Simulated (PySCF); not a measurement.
Gas-phase reaction: 2 CF₃Br = Br₂ + 2 F + 2 CF₂

Computed with PySCF (xtb for GFN2) and rigid-rotor harmonic-oscillator thermochemistry at 1 bar. † marks an energy on the PBE0/def2-TZVP geometry and frequencies; other levels use their own. CCSD(T) freezes the core. Open shells (unrestricted): F (multiplicity 2, electronic degeneracy 6); the rest are closed-shell singlets. GFN2 has no spin-polarisation term. Spin-orbit splitting is ignored; it lowers the true energy and changes the entropy of F. B3LYP is the form with VWN-RPA correlation. Br: all electrons, no relativistic terms. CCSD(T) isn't extrapolated to the basis-set limit; its ΔH°(298 K) is 1071.8 kJ in def2-SVP and 1083.5 kJ in def2-TZVPP. The harmonic model lacks anharmonicity and excited electronic states, which grow with temperature; levels with a mode under 35 cm⁻¹ are left out.

```csv
level,"ΔE electronic, kJ","ΔH°(298 K), kJ","ΔS°(298 K), J/K","ΔG°(800 K), kJ"
B3LYP/def2-TZVP†,1093,1070,452,707
CCSD(T)/def2-SVP†,1095,1072,452,709
GFN2-xTB,1154,1137,444,782
HF/def2-TZVP†,809,785,452,422
PBE0/def2-QZVP†,1151,1127,452,764
r2SCAN/def2-TZVP†,1178,1155,452,792
ωB97M-V/def2-TZVP†,1131,1108,452,744
```
ΔH° is lowest at HF/def2-TZVP† and highest at r2SCAN/def2-TZVP†. No reference value is set beside these.
